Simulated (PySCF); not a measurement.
PySCF input (MN15/def2-TZVPD):

```python
from pyscf import gto, scf, dft

mol = gto.M(
    atom='''
    C    -0.57953066   -0.00171288   -0.00616437
    C     0.67202206    0.00198625    0.00714819
    H     1.75324261    0.00518195    0.01864896
    H    -1.15674222    0.93590400   -0.02445489
    H    -1.15144876   -0.94272618   -0.00009696
    ''',
    basis='def2-tzvpd',
    charge=1,
    spin=0,
    verbose=4,
)

mf = dft.RKS(mol, xc='mn15').density_fit(auxbasis='def2-universal-jkfit')
mf.grids.level = 4
mf.conv_tol = 1e-9
mf.max_cycle = 100
mf.max_memory = 1500
mf.kernel()
if not mf.converged:
    mf = mf.newton()
    mf.kernel(mf.make_rdm1())
mf.analyze()
```

Output:

```
PySCF version 2.14.0

[INPUT] verbose = 4
[INPUT] num. atoms = 5
[INPUT] num. electrons = 14
[INPUT] charge = 1
[INPUT] spin (= nelec alpha-beta = 2S) = 0
[INPUT] symmetry False subgroup None
[INPUT] Mole.unit = angstrom
[INPUT] Symbol           X                Y                Z      unit          X                Y                Z       unit  Magmom
[INPUT]  1 C     -0.579530660000  -0.001712880000  -0.006164370000 AA   -1.095154228188  -0.003236874084  -0.011648971030 Bohr   0.0
[INPUT]  2 C      0.672022060000   0.001986250000   0.007148190000 AA    1.269937643066   0.003753468515   0.013508121386 Bohr   0.0
[INPUT]  3 H      1.753242610000   0.005181950000   0.018648960000 AA    3.313148362818   0.009792466291   0.035241426908 Bohr   0.0
[INPUT]  4 H     -1.156742220000   0.935904000000  -0.024454890000 AA   -2.185925992521   1.768602238885  -0.046213044506 Bohr   0.0
[INPUT]  5 H     -1.151448760000  -0.942726180000  -0.000096960000 AA   -2.175922802870  -1.781494290657  -0.000183227845 Bohr   0.0

nuclear repulsion = 29.0045145598085
number of shells = 41
number of NR pGTOs = 137
number of NR cGTOs = 101
basis = def2-tzvpd
ecp = {}

******** <class 'pyscf.df.df_jk.DFRKS'> ********
method = DFRKS
initial guess = minao
damping factor = 0
level_shift factor = 0
DIIS = <class 'pyscf.scf.diis.CDIIS'>
diis_start_cycle = 1
diis_space = 8
diis_damp = 0
SCF conv_tol = 1e-09
SCF conv_tol_grad = None
SCF max_cycles = 100
direct_scf = False
XC library pyscf.dft.libxc version 7.1.2
    S. Lehtola, C. Steigemann, M. J. T. Oliveira, and M. A. L. Marques,  SoftwareX 7, 1–5 (2018)
XC functionals = mn15
    H. S. Yu, X. He, S. L. Li, and D. G. Truhlar,  Chem. Sci. 7, 5032–5051 (2016)
    H. S. Yu, X. He, S. L. Li, and D. G. Truhlar,  Chem. Sci. 7, 5032–5051 (2016)
radial grids:
    Treutler-Ahlrichs [JCP 102, 346 (1995); DOI:10.1063/1.469408] (M4) radial grids

becke partition: Becke, JCP 88, 2547 (1988); DOI:10.1063/1.454033
pruning grids: <function nwchem_prune>
grids dens level: 4
symmetrized grids: False
atomic radii adjust function: <function treutler_atomic_radii_adjust>
small_rho_cutoff = 0
Set gradient conv threshold to 3.16228e-05
Initial guess from minao.
tot grids = 104344
******** <class 'pyscf.df.df.DF'> ********
auxbasis = def2-universal-jkfit
init E= -77.940559096601
  HOMO = -0.330108152825233  LUMO = -0.154084154328316  gap/eV = 4.78986
cycle= 1 E= -77.4739595757214  delta_E= 0.467  |g|= 0.326  |ddm|= 2.39
  HOMO = -0.690482051035055  LUMO = -0.446951037479671  gap/eV = 6.62682
cycle= 2 E= -77.4553922407344  delta_E= 0.0186  |g|= 0.457  |ddm|= 0.797
  HOMO = -0.658997436415603  LUMO = -0.393475126066598  gap/eV = 7.22523
cycle= 3 E= -77.5066398841152  delta_E= -0.0512  |g|= 0.0566  |ddm|= 0.341
  HOMO = -0.647027754203709  LUMO = -0.381084774532589  gap/eV = 7.23668
cycle= 4 E= -77.5074267181233  delta_E= -0.000787  |g|= 0.0154  |ddm|= 0.147
  HOMO = -0.650223145929218  LUMO = -0.382195596394215  gap/eV = 7.29340
cycle= 5 E= -77.5074866121446  delta_E= -5.99e-05  |g|= 0.00426  |ddm|= 0.0304
  HOMO = -0.648938042573391  LUMO = -0.38108497136253  gap/eV = 7.28865
cycle= 6 E= -77.5074927655415  delta_E= -6.15e-06  |g|= 0.000782  |ddm|= 0.0096
  HOMO = -0.649061399949829  LUMO = -0.38114583229272  gap/eV = 7.29035
cycle= 7 E= -77.5074930670753  delta_E= -3.02e-07  |g|= 0.000158  |ddm|= 0.00172
  HOMO = -0.649064643547408  LUMO = -0.381123897021684  gap/eV = 7.29104
cycle= 8 E= -77.5074930848111  delta_E= -1.77e-08  |g|= 1.19e-05  |ddm|= 0.00063
  HOMO = -0.649066739607111  LUMO = -0.381124732362203  gap/eV = 7.29107
cycle= 9 E= -77.5074930848591  delta_E= -4.8e-11  |g|= 5.28e-07  |ddm|= 6.42e-05
  HOMO = -0.649066831731307  LUMO = -0.381124872503566  gap/eV = 7.29107
Extra cycle  E= -77.5074930848592  delta_E= -1.42e-13  |g|= 5.54e-07  |ddm|= 4.03e-06
converged SCF energy = -77.5074930848592
**** SCF Summaries ****
Total Energy =                         -77.507493084859235
Nuclear Repulsion Energy =              29.004514559808499
One-electron Energy =                 -156.057051079830956
Two-electron Energy =                   49.545043435163223
Two-electron Coulomb Energy =           60.990821544622158
DFT Exchange-Correlation Energy =      -11.445778109458931
HOMO-LUMO gap [eV] =                     7.291072083501168
**** MO energy ****
MO #1   energy= -10.4424348806601  occ= 2
MO #2   energy= -10.3577750031975  occ= 2
MO #3   energy= -1.14166984770305  occ= 2
MO #4   energy= -0.924018983534179 occ= 2
MO #5   energy= -0.816207815290507 occ= 2
MO #6   energy= -0.784012710805055 occ= 2
MO #7   energy= -0.649066831731307 occ= 2
MO #8   energy= -0.381124872503566 occ= 0
MO #9   energy= -0.247253456150023 occ= 0
MO #10  energy= -0.129041860107696 occ= 0
MO #11  energy= -0.112190322723703 occ= 0
MO #12  energy= -0.062597629756362 occ= 0
MO #13  energy= -0.0595693346198089 occ= 0
MO #14  energy= -0.0383013054354401 occ= 0
MO #15  energy= -0.00744556956028649 occ= 0
MO #16  energy= 0.00507124156121068 occ= 0
MO #17  energy= 0.0223207372170939 occ= 0
MO #18  energy= 0.0294430590405733 occ= 0
MO #19  energy= 0.0626803411412355 occ= 0
MO #20  energy= 0.0727645567742193 occ= 0
MO #21  energy= 0.0791040593014793 occ= 0
MO #22  energy= 0.106224922380467  occ= 0
MO #23  energy= 0.120198198685407  occ= 0
MO #24  energy= 0.13348171805863   occ= 0
MO #25  energy= 0.136485089982838  occ= 0
MO #26  energy= 0.138612035601717  occ= 0
MO #27  energy= 0.149361227219516  occ= 0
MO #28  energy= 0.182693300692428  occ= 0
MO #29  energy= 0.229987390461881  occ= 0
MO #30  energy= 0.234999668143365  occ= 0
MO #31  energy= 0.245673237953625  occ= 0
MO #32  energy= 0.270263648082505  occ= 0
MO #33  energy= 0.273495910068722  occ= 0
MO #34  energy= 0.285523761469963  occ= 0
MO #35  energy= 0.297228759888939  occ= 0
MO #36  energy= 0.331405688692971  occ= 0
MO #37  energy= 0.372257494889293  occ= 0
MO #38  energy= 0.400945145968806  occ= 0
MO #39  energy= 0.413886547635476  occ= 0
MO #40  energy= 0.448390839030609  occ= 0
MO #41  energy= 0.468662642105503  occ= 0
MO #42  energy= 0.511185400071303  occ= 0
MO #43  energy= 0.525172401904234  occ= 0
MO #44  energy= 0.543112738417081  occ= 0
MO #45  energy= 0.549181562266829  occ= 0
MO #46  energy= 0.606181673459243  occ= 0
MO #47  energy= 0.638096765999852  occ= 0
MO #48  energy= 0.64075154840341   occ= 0
MO #49  energy= 0.739702964376502  occ= 0
MO #50  energy= 0.825315208096632  occ= 0
MO #51  energy= 0.840288909142216  occ= 0
MO #52  energy= 0.884329943750075  occ= 0
MO #53  energy= 0.907706724820756  occ= 0
MO #54  energy= 0.986029790039758  occ= 0
MO #55  energy= 1.18898795532422   occ= 0
MO #56  energy= 1.2698119267274    occ= 0
MO #57  energy= 1.36181816107746   occ= 0
MO #58  energy= 1.48347945764033   occ= 0
MO #59  energy= 1.5018944557744    occ= 0
MO #60  energy= 1.54222878690936   occ= 0
MO #61  energy= 1.54314043913384   occ= 0
MO #62  energy= 1.61976272565653   occ= 0
MO #63  energy= 1.62738384068194   occ= 0
MO #64  energy= 1.66404943419553   occ= 0
MO #65  energy= 1.68583592484352   occ= 0
MO #66  energy= 1.72993864116978   occ= 0
MO #67  energy= 1.87958557233218   occ= 0
MO #68  energy= 1.99018796731679   occ= 0
MO #69  energy= 2.04694807080416   occ= 0
MO #70  energy= 2.11464230560245   occ= 0
MO #71  energy= 2.24185525165046   occ= 0
MO #72  energy= 2.26685758952301   occ= 0
MO #73  energy= 2.31296818131948   occ= 0
MO #74  energy= 2.36854073435109   occ= 0
MO #75  energy= 2.38497017911988   occ= 0
MO #76  energy= 2.41027269549284   occ= 0
MO #77  energy= 2.44131258988343   occ= 0
MO #78  energy= 2.46155430468675   occ= 0
MO #79  energy= 2.61031166484727   occ= 0
MO #80  energy= 2.64309680479391   occ= 0
MO #81  energy= 2.68164297889461   occ= 0
MO #82  energy= 2.69600190516276   occ= 0
MO #83  energy= 2.72415838087928   occ= 0
MO #84  energy= 2.76993315849424   occ= 0
MO #85  energy= 2.82887125690726   occ= 0
MO #86  energy= 2.86977786465859   occ= 0
MO #87  energy= 2.89790758531592   occ= 0
MO #88  energy= 2.92082072099813   occ= 0
MO #89  energy= 3.24928810687869   occ= 0
MO #90  energy= 3.27776483733428   occ= 0
MO #91  energy= 3.36693953897791   occ= 0
MO #92  energy= 3.38411441663613   occ= 0
MO #93  energy= 3.56092483451588   occ= 0
MO #94  energy= 3.78225294363989   occ= 0
MO #95  energy= 4.15005831707376   occ= 0
MO #96  energy= 4.17020498219296   occ= 0
MO #97  energy= 4.20976107703726   occ= 0
MO #98  energy= 4.31108923788618   occ= 0
MO #99  energy= 4.77323579714696   occ= 0
MO #100 energy= 21.1165556880097   occ= 0
MO #101 energy= 21.5795496047159   occ= 0
 ** Mulliken pop on meta-lowdin orthogonal AOs  **
 ** Mulliken pop  **
pop of  0 C 1s            1.99974
pop of  0 C 2s            0.99380
pop of  0 C 3s            0.00519
pop of  0 C 4s            0.00188
pop of  0 C 5s            0.00052
pop of  0 C 6s            0.00011
pop of  0 C 2px           1.09113
pop of  0 C 2py           1.14213
pop of  0 C 2pz           0.88695
pop of  0 C 3px           0.00776
pop of  0 C 3py           0.00489
pop of  0 C 3pz           0.00098
pop of  0 C 4px           0.00227
pop of  0 C 4py           0.00098
pop of  0 C 4pz           0.00001
pop of  0 C 3dxy          0.00026
pop of  0 C 3dyz          0.00000
pop of  0 C 3dz^2         0.00304
pop of  0 C 3dxz          0.00154
pop of  0 C 3dx2-y2       0.00362
pop of  0 C 4dxy          0.00008
pop of  0 C 4dyz          0.00000
pop of  0 C 4dz^2         0.00020
pop of  0 C 4dxz          0.00031
pop of  0 C 4dx2-y2       0.00026
pop of  0 C 5dxy          0.00005
pop of  0 C 5dyz          0.00000
pop of  0 C 5dz^2         0.00034
pop of  0 C 5dxz          0.00013
pop of  0 C 5dx2-y2       0.00055
pop of  0 C 4f-3          0.00024
pop of  0 C 4f-2          0.00000
pop of  0 C 4f-1          0.00092
pop of  0 C 4f+0          0.00037
pop of  0 C 4f+1          0.00066
pop of  0 C 4f+2          0.00003
pop of  0 C 4f+3          0.00129
pop of  1 C 1s            1.99976
pop of  1 C 2s            1.08990
pop of  1 C 3s            0.00686
pop of  1 C 4s            0.00124
pop of  1 C 5s            0.00058
pop of  1 C 6s            0.00016
pop of  1 C 2px           1.19972
pop of  1 C 2py           0.24341
pop of  1 C 2pz           1.10459
pop of  1 C 3px           0.00727
pop of  1 C 3py           0.00499
pop of  1 C 3pz           0.00169
pop of  1 C 4px           0.00182
pop of  1 C 4py           0.00005
pop of  1 C 4pz           0.00000
pop of  1 C 3dxy          0.00008
pop of  1 C 3dyz          0.00000
pop of  1 C 3dz^2         0.00155
pop of  1 C 3dxz          0.00111
pop of  1 C 3dx2-y2       0.00242
pop of  1 C 4dxy          0.00055
pop of  1 C 4dyz          0.00000
pop of  1 C 4dz^2         0.00013
pop of  1 C 4dxz          0.00026
pop of  1 C 4dx2-y2       0.00026
pop of  1 C 5dxy          0.00032
pop of  1 C 5dyz          0.00000
pop of  1 C 5dz^2         0.00033
pop of  1 C 5dxz          0.00009
pop of  1 C 5dx2-y2       0.00063
pop of  1 C 4f-3          0.00001
pop of  1 C 4f-2          0.00000
pop of  1 C 4f-1          0.00002
pop of  1 C 4f+0          0.00037
pop of  1 C 4f+1          0.00173
pop of  1 C 4f+2          0.00028
pop of  1 C 4f+3          0.00222
pop of  2 H 1s            0.71188
pop of  2 H 2s            0.01085
pop of  2 H 3s            0.00644
pop of  2 H 2px           0.00156
pop of  2 H 2py           0.00025
pop of  2 H 2pz           0.00005
pop of  2 H 3px           0.00122
pop of  2 H 3py           0.00070
pop of  2 H 3pz           0.00047
pop of  3 H 1s            0.70212
pop of  3 H 2s            0.00796
pop of  3 H 3s            0.00461
pop of  3 H 2px           0.00154
pop of  3 H 2py           0.00104
pop of  3 H 2pz           0.00000
pop of  3 H 3px           0.00140
pop of  3 H 3py           0.00093
pop of  3 H 3pz           0.00035
pop of  4 H 1s            0.70212
pop of  4 H 2s            0.00796
pop of  4 H 3s            0.00461
pop of  4 H 2px           0.00153
pop of  4 H 2py           0.00105
pop of  4 H 2pz           0.00000
pop of  4 H 3px           0.00141
pop of  4 H 3py           0.00092
pop of  4 H 3pz           0.00035
 ** Mulliken atomic charges  **
charge of    0C =     -0.15223
charge of    1C =      0.32557
charge of    2H =      0.26657
charge of    3H =      0.28004
charge of    4H =      0.28004

WARN: System has nonzero charge 1; the dipole moment is origin-dependent.
Location of origin: [0. 0. 0.]

Dipole moment(X, Y, Z, Debye):  0.55711,  0.00165,  0.00593
```
